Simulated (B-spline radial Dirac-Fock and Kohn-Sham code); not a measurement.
Form factor and incoherent scattering function of No¹⁰⁺

System: No¹⁰⁺ in the configuration [Rn] 5f6.

Input file task.json (cfg lists n, l and occupation; rrms is the nuclear radius in fm):

```json
{"items": [{
  "Z": 102,
  "q": 10,
  "cfg": [[1, 0, 2], [2, 0, 2], [2, 1, 6], [3, 0, 2], [3, 1, 6], [3, 2, 10], [4, 0, 2], [4, 1, 6], [4, 2, 10], [4, 3, 14], [5, 0, 2], [5, 1, 6], [5, 2, 10], [5, 3, 6], [6, 0, 2], [6, 1, 6]],
  "A": 259,
  "rrms": 5.8989,
  "do": ["scatter"],
  "s": [0.0, 0.05, 0.1, 0.15, 0.2, 0.25, 0.3, 0.35, 0.4, 0.45, 0.5, 0.6, 0.7, 0.8, 0.9, 1.0, 1.1, 1.2, 1.4, 1.6, 1.8, 2.0, 2.5, 3.0, 3.5, 4.0, 5.0, 6.0],
  "pz": [0, 0.1, 0.2, 0.3, 0.4, 0.5, 0.6, 0.8, 1.0, 1.2, 1.4, 1.6, 1.8, 2.0, 2.5, 3.0, 4.0, 5.0, 7.0, 10.0, 15.0, 20.0, 30.0, 40.0, 60.0, 100.0],
  "hv_scatter": [1000, 8047.8, 10000, 30000, 100000, 200000, 500000, 1000000]
}]}
```

Launch: `python xray_run.py task.json out`

The computed values come from a radial atomic solver: Dirac-Fock densities. f₀ is the Fourier transform of the spherical electron density, S the Waller-Hartree incoherent function, and s = sin θ/λ. The electron scattering factor follows from the Mott-Bethe formula f_e = 0.023934 Å⁻¹·(Z − f₀)/s².

```
s (Å⁻¹)      f₀       S  f_e (Å)
      0  92.000   0.000        –
   0.05  91.442   0.524  101.076
    0.1  89.821   1.981   29.149
   0.15  87.284   4.082   15.654
    0.2  84.044   6.507   10.744
   0.25  80.347   9.018    8.292
    0.3  76.428  11.498    6.800
   0.35  72.490  13.911    5.766
    0.4  68.683  16.247    4.984
   0.45  65.102  18.488    4.361
    0.5  61.792  20.613    3.849
    0.6  55.997  24.483    3.058
    0.7  51.153  27.952    2.484
    0.8  47.027  31.192    2.056
    0.9  43.441  34.265    1.730
      1  40.284  37.162    1.477
    1.1  37.481  39.876    1.276
    1.2  34.974  42.407    1.114
    1.4  30.647  46.891    0.871
    1.6  26.982  50.590    0.701
    1.8  23.821  53.661    0.578
      2  21.127  56.339    0.484
    2.5  16.376  62.140    0.328
      3  13.762  67.074    0.235
    3.5  12.070  71.098    0.176
      4  10.586  74.210    0.137
      5   7.912  78.519    0.090
      6   6.113  81.449    0.064
```

f₀ starts at the number of electrons, 92, and has fallen to half at s ≈ 0.83 Å⁻¹. The sum of ⟨r²⟩ over the electrons is 30.52 bohr². For an ion f_e diverges as s goes to zero, because of the net charge.
